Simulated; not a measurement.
Calculation: relaxation of the Co(OH)2 molecule held as a doublet, r2SCAN-D4/def2-SVP. Two-coordinate Co(II) is normally high-spin, and the quartet was not run here, so this should not be taken as the ground state. The final S^2 of 1.63 is far above that of a pure doublet: the solution is a strongly spin-contaminated, broken-symmetry one. No frequencies were computed at this level; a stability line speaks of the orbitals, not of the geometry.

Input:
```yaml
crystal:
  periodic: [false, false, false]
  atoms:
    - { symbol: Co, position_ang: [-0.134756, 0.104325, -0.295665] }
    - { symbol: O, position_ang: [-1.457905, -0.778782, -0.008666] }
    - { symbol: H, position_ang: [-2.236002, -1.296697, 0.159749] }
    - { symbol: O, position_ang: [1.188313, 0.987588, -0.58294] }
    - { symbol: H, position_ang: [1.965825, 1.506449, -0.751339] }
basis:
  gaussian: { orbitals: def2-svp }
hamiltonian:
  xc: r2scan
  dispersion: d4
relax:
  max_steps: 150
magnetization:
  spin_polarized: true
  initial_magnetization: 1
```

Output:

```
[...]
788 factors; their error is unknown
mean field evaluation 416: about -41743.0552 eV, gradient 7.7e-6 eV
mean field -41743.05518496 eV, -1534.0289835881 hartree, gradient 3.8e-10 eV, S^2 1.615361; 0 other end points of the search recorded, 0 dependent functions left out
reference -41743.05520967 eV, -1534.0289844963 hartree; 23, 22 occupied and 46, 47 virtual orbitals, 788 factors
relax step   3: F+E_penalty+E_count = -41743.06807367 eV  Δ(F+E_penalty+E_count) = -6.011e-2 eV  max|allowed force component| = 1.865e-1 eV/Å  Δτ_max = 0.0378 Å  (272 SCF iters, accepted)
these checks for a lower state are left out or cut short: starts, cluster_reference, orbital_swaps, neighbouring_geometries, increment
788 factors; their error is unknown
mean field evaluation 448: about -41743.0572 eV, gradient 6.6e-2 eV
mean field -41743.05713160 eV, -1534.0290551261 hartree, gradient 1.7e-10 eV, S^2 1.619114; 0 other end points of the search recorded, 0 dependent functions left out
reference -41743.05715627 eV, -1534.0290560327 hartree; 23, 22 occupied and 46, 47 virtual orbitals, 788 factors
relax step   4: F+E_penalty+E_count = -41743.06999384 eV  Δ(F+E_penalty+E_count) = -1.920e-3 eV  max|allowed force component| = 6.573e-2 eV/Å  Δτ_max = 0.0071 Å  (369 SCF iters, accepted)
these checks for a lower state are left out or cut short: starts, cluster_reference, orbital_swaps, neighbouring_geometries, increment
788 factors; their error is unknown
mean field evaluation 480: about -41743.0580 eV, gradient 1.4e-3 eV
mean field -41743.05796278 eV, -1534.0290856712 hartree, gradient 6.8e-12 eV, S^2 1.620081; 0 other end points of the search recorded, 0 dependent functions left out
reference -41743.05798744 eV, -1534.0290865775 hartree; 23, 22 occupied and 46, 47 virtual orbitals, 788 factors
relax step   5: F+E_penalty+E_count = -41743.07081782 eV  Δ(F+E_penalty+E_count) = -8.240e-4 eV  max|allowed force component| = 9.095e-2 eV/Å  Δτ_max = 0.0044 Å  (292 SCF iters, accepted)
these checks for a lower state are left out or cut short: starts, cluster_reference, orbital_swaps, neighbouring_geometries, increment
788 factors; their error is unknown
mean field evaluation 512: about -41743.0639 eV, gradient 2.5e-5 eV
mean field -41743.06392454 eV, -1534.0293047620 hartree, gradient 1.8e-10 eV, S^2 1.625019; 0 other end points of the search recorded, 0 dependent functions left out
reference -41743.06394915 eV, -1534.0293056663 hartree; 23, 22 occupied and 46, 47 virtual orbitals, 788 factors
relax step   6: F+E_penalty+E_count = -41743.07674560 eV  Δ(F+E_penalty+E_count) = -5.928e-3 eV  max|allowed force component| = 2.270e-1 eV/Å  Δτ_max = 0.0372 Å  (239 SCF iters, accepted)
these checks for a lower state are left out or cut short: starts, cluster_reference, orbital_swaps, neighbouring_geometries, increment
788 factors; their error is unknown
mean field evaluation 544: about -41743.0618 eV, gradient 1.7e-1 eV
mean field -41743.06213904 eV, -1534.0292391460 hartree, gradient 5.6e-9 eV, S^2 1.634343; 0 other end points of the search recorded, 0 dependent functions left out
reference -41743.06216329 eV, -1534.0292400370 hartree; 23, 22 occupied and 46, 47 virtual orbitals, 788 factors
relax step   7: F+E_penalty+E_count = -41743.07487882 eV  Δ(F+E_penalty+E_count) = +1.867e-3 eV  max|allowed force component| = 9.560e-1 eV/Å  Δτ_max = 0.1069 Å  (344 SCF iters, rejected (line search))
these checks for a lower state are left out or cut short: starts, cluster_reference, orbital_swaps, neighbouring_geometries, increment
788 factors; their error is unknown
mean field evaluation 576: about -41743.0563 eV, gradient 1.5e0 eV
mean field evaluation 608: about -41743.0757 eV, gradient 1.3e-5 eV
mean field -41743.07567570 eV, -1534.0297366090 hartree, gradient 1.0e-6 eV, S^2 1.627919; 0 other end points of the search recorded, 0 dependent functions left out
reference -41743.07570022 eV, -1534.0297375102 hartree; 23, 22 occupied and 46, 47 virtual orbitals, 788 factors
relax step   8: F+E_penalty+E_count = -41743.08848283 eV  Δ(F+E_penalty+E_count) = -1.174e-2 eV  max|allowed force component| = 1.885e-1 eV/Å  Δτ_max = 0.0521 Å  (324 SCF iters, accepted)
these checks for a lower state are left out or cut short: starts, cluster_reference, orbital_swaps, neighbouring_geometries, increment
788 factors; their error is unknown
mean field evaluation 640: about -41743.0968 eV, gradient 1.4e-5 eV
mean field -41743.09675886 eV, -1534.0305114010 hartree, gradient 3.4e-9 eV, S^2 1.628304; 0 other end points of the search recorded, 0 dependent functions left out
reference -41743.09678328 eV, -1534.0305122983 hartree; 23, 22 occupied and 46, 47 virtual orbitals, 788 factors
relax step   9: F+E_penalty+E_count = -41743.10956686 eV  Δ(F+E_penalty+E_count) = -2.108e-2 eV  max|allowed force component| = 2.067e-1 eV/Å  Δτ_max = 0.0528 Å  (227 SCF iters, accepted)
these checks for a lower state are left out or cut short: starts, cluster_reference, orbital_swaps, neighbouring_geometries, increment
788 factors; their error is unknown
mean field evaluation 672: about -41743.1015 eV, gradient 1.1e-5 eV
mean field -41743.10146343 eV, -1534.0306842908 hartree, gradient 7.6e-9 eV, S^2 1.631609; 0 other end points of the search recorded, 0 dependent functions left out
reference -41743.10148768 eV, -1534.0306851820 hartree; 23, 22 occupied and 46, 47 virtual orbitals, 788 factors
relax step  10: F+E_penalty+E_count = -41743.11425173 eV  Δ(F+E_penalty+E_count) = -4.685e-3 eV  max|allowed force component| = 7.675e-1 eV/Å  Δτ_max = 0.0626 Å  (193 SCF iters, accepted)
these checks for a lower state are left out or cut short: starts, cluster_reference, orbital_swaps, neighbouring_geometries, increment
788 factors; their error is unknown
mean field evaluation 704: about -41743.1059 eV, gradient 1.2e-5 eV
mean field -41743.10590532 eV, -1534.0308475270 hartree, gradient 1.8e-6 eV, S^2 1.630843; 0 other end points of the search recorded, 0 dependent functions left out
reference -41743.10592957 eV, -1534.0308484182 hartree; 23, 22 occupied and 46, 47 virtual orbitals, 788 factors
relax step  11: F+E_penalty+E_count = -41743.11869457 eV  Δ(F+E_penalty+E_count) = -4.443e-3 eV  max|allowed force component| = 7.447e-1 eV/Å  Δτ_max = 0.0084 Å  (176 SCF iters, accepted)
these checks for a lower state are left out or cut short: starts, cluster_reference, orbital_swaps, neighbouring_geometries, increment
788 factors; their error is unknown
mean field evaluation 736: about -41743.1379 eV, gradient 2.3e-5 eV
mean field -41743.13789309 eV, -1534.0320230560 hartree, gradient 2.5e-8 eV, S^2 1.625671; 0 other end points of the search recorded, 0 dependent functions left out
reference -41743.13791745 eV, -1534.0320239512 hartree; 23, 22 occupied and 46, 47 virtual orbitals, 788 factors
relax step  12: F+E_penalty+E_count = -41743.15073189 eV  Δ(F+E_penalty+E_count) = -3.204e-2 eV  max|allowed force component| = 4.041e-1 eV/Å  Δτ_max = 0.1001 Å  (303 SCF iters, accepted)
these checks for a lower state are left out or cut short: starts, cluster_reference, orbital_swaps, neighbouring_geometries, increment
788 factors; their error is unknown
mean field evaluation 768: about -41743.1391 eV, gradient 4.8e-5 eV
mean field -41743.13906466 eV, -1534.0320661104 hartree, gradient 3.1e-8 eV, S^2 1.625549; 0 other end points of the search recorded, 0 dependent functions left out
reference -41743.13908902 eV, -1534.0320670056 hartree; 23, 22 occupied and 46, 47 virtual orbitals, 788 factors
relax step  13: F+E_penalty+E_count = -41743.15190406 eV  Δ(F+E_penalty+E_count) = -1.172e-3 eV  max|allowed force component| = 4.528e-1 eV/Å  Δτ_max = 0.0052 Å  (280 SCF iters, accepted)
these checks for a lower state are left out or cut short: starts, cluster_reference, orbital_swaps, neighbouring_geometries, increment
788 factors; their error is unknown
mean field evaluation 800: about -41743.0895 eV, gradient 3.2e-1 eV
mean field -41743.07254683 eV, -1534.0296216251 hartree, gradient 2.0e-6 eV, S^2 1.621771; 0 other end points of the search recorded, 0 dependent functions left out
reference -41743.07257102 eV, -1534.0296225142 hartree; 23, 22 occupied and 46, 47 virtual orbitals, 788 factors
relax step  14: F+E_penalty+E_count = -41743.08537157 eV  Δ(F+E_penalty+E_count) = +6.653e-2 eV  max|allowed force component| = 1.884e0 eV/Å  Δτ_max = 0.1955 Å  (165 SCF iters, rejected (line search))
these checks for a lower state are left out or cut short: starts, cluster_reference, orbital_swaps, neighbouring_geometries, increment
788 factors; their error is unknown
mean field evaluation 832: about -41743.1656 eV, gradient 1.4e-2 eV
mean field -41743.16564871 eV, -1534.0330430561 hartree, gradient 8.7e-6 eV, S^2 1.622400; 0 other end points of the search recorded, 0 dependent functions left out
reference -41743.16567305 eV, -1534.0330439507 hartree; 23, 22 occupied and 46, 47 virtual orbitals, 788 factors
relax step  15: F+E_penalty+E_count = -41743.17849322 eV  Δ(F+E_penalty+E_count) = -2.659e-2 eV  max|allowed force component| = 1.129e-1 eV/Å  Δτ_max = 0.0834 Å  (147 SCF iters, accepted)
these checks for a lower state are left out or cut short: starts, cluster_reference, orbital_swaps, neighbouring_geometries, increment
788 factors; their error is unknown
mean field evaluation 864: about -41743.1673 eV, gradient 9.4e-6 eV
mean field -41743.16725089 eV, -1534.0331019352 hartree, gradient 3.4e-9 eV, S^2 1.624039; 0 other end points of the search recorded, 0 dependent functions left out
reference -41743.16727524 eV, -1534.0331028301 hartree; 23, 22 occupied and 46, 47 virtual orbitals, 788 factors
relax step  16: F+E_penalty+E_count = -41743.18008626 eV  Δ(F+E_penalty+E_count) = -1.593e-3 eV  max|allowed force component| = 1.064e-1 eV/Å  Δτ_max = 0.0295 Å  (258 SCF iters, accepted)
these checks for a lower state are left out or cut short: starts, cluster_reference, orbital_swaps, neighbouring_geometries, increment
788 factors; their error is unknown
mean field evaluation 896: about -41743.1689 eV, gradient 7.8e-6 eV
mean field -41743.16888999 eV, -1534.0331621711 hartree, gradient 3.4e-10 eV, S^2 1.624840; 0 other end points of the search recorded, 0 dependent functions left out
reference -41743.16891437 eV, -1534.0331630668 hartree; 23, 22 occupied and 46, 47 virtual orbitals, 788 factors
relax step  17: F+E_penalty+E_count = -41743.18172538 eV  Δ(F+E_penalty+E_count) = -1.639e-3 eV  max|allowed force component| = 4.696e-2 eV/Å  Δτ_max = 0.0500 Å  (320 SCF iters, accepted)
these checks for a lower state are left out or cut short: starts, cluster_reference, orbital_swaps, neighbouring_geometries, increment
788 factors; their error is unknown
mean field evaluation 928: about -41743.0849 eV, gradient 2.3e-5 eV
mean field -41743.08490351 eV, -1534.0300757246 hartree, gradient 1.4e-8 eV, S^2 1.625892; 0 other end points of the search recorded, 0 dependent functions left out
reference -41743.08492762 eV, -1534.0300766108 hartree; 23, 22 occupied and 46, 47 virtual orbitals, 788 factors
relax step  18: F+E_penalty+E_count = -41743.09770255 eV  Δ(F+E_penalty+E_count) = +8.402e-2 eV  max|allowed force component| = 1.957e0 eV/Å  Δτ_max = 0.1920 Å  (227 SCF iters, rejected (line search))
these checks for a lower state are left out or cut short: starts, cluster_reference, orbital_swaps, neighbouring_geometries, increment
788 factors; their error is unknown
mean field evaluation 960: about -41743.1692 eV, gradient 2.4e-7 eV
mean field -41743.16922836 eV, -1534.0331746060 hartree, gradient 9.0e-10 eV, S^2 1.625249; 0 other end points of the search recorded, 0 dependent functions left out
reference -41743.16925274 eV, -1534.0331755018 hartree; 23, 22 occupied and 46, 47 virtual orbitals, 788 factors
relax step  19: F+E_penalty+E_count = -41743.18205923 eV  Δ(F+E_penalty+E_count) = -3.338e-4 eV  max|allowed force component| = 5.142e-2 eV/Å  Δτ_max = 0.0354 Å  (222 SCF iters, accepted)
these checks for a lower state are left out or cut short: starts, cluster_reference, orbital_swaps, neighbouring_geometries, increment
788 factors; their error is unknown
mean field -41743.16972733 eV, -1534.0331929427 hartree, gradient 1.2e-9 eV, S^2 1.625149; 0 other end points of the search recorded, 0 dependent functions left out
reference -41743.16975171 eV, -1534.0331938386 hartree; 23, 22 occupied and 46, 47 virtual orbitals, 788 factors
relax step  20: F+E_penalty+E_count = -41743.18255993 eV  Δ(F+E_penalty+E_count) = -5.007e-4 eV  max|allowed force component| = 1.410e-3 eV/Å  Δτ_max = 0.0160 Å  (211 SCF iters, accepted)
788 factors; their error is unknown
mean field evaluation 992: about -41710.3522 eV, gradient 8.9e1 eV
mean field evaluation 1024: about -41743.1482 eV, gradient 3.3e-1 eV
mean field evaluation 1056: about -41743.0704 eV, gradient 8.4e-1 eV
mean field evaluation 1088: about -41742.7187 eV, gradient 7.3e0 eV
mean field evaluation 1120: about -41743.0926 eV, gradient 3.4e-3 eV
mean field -41743.16972733 eV, -1534.0331929427 hartree, gradient 1.2e-9 eV, S^2 1.625149; 11 other end points of the search recorded, 0 dependent functions left out
reference -41743.16975171 eV, -1534.0331938386 hartree; 23, 22 occupied and 46, 47 virtual orbitals, 788 factors
Total energy: -41743.18258431 eV, -1534.0336654279 hartree
Atom 0 at    -0.135046     0.101105    -0.307416 Å, force     0.001085     0.000990     0.000624 eV/Å
Atom 1 at    -1.322014    -1.085926     0.090068 Å, force    -0.001410    -0.000680     0.001007 eV/Å
Atom 2 at    -2.285183    -1.082705     0.098681 Å, force     0.000054    -0.000420    -0.001087 eV/Å
Atom 3 at     1.052327     1.293136    -0.688819 Å, force     0.000816    -0.000005     0.000575 eV/Å
Atom 4 at     2.015391     1.297273    -0.671375 Å, force    -0.000545     0.000116    -0.001119 eV/Å
Dipole moment:    -0.000192     0.000854     0.003607 e Å
```

Cost: very roughly 16 core-minutes.
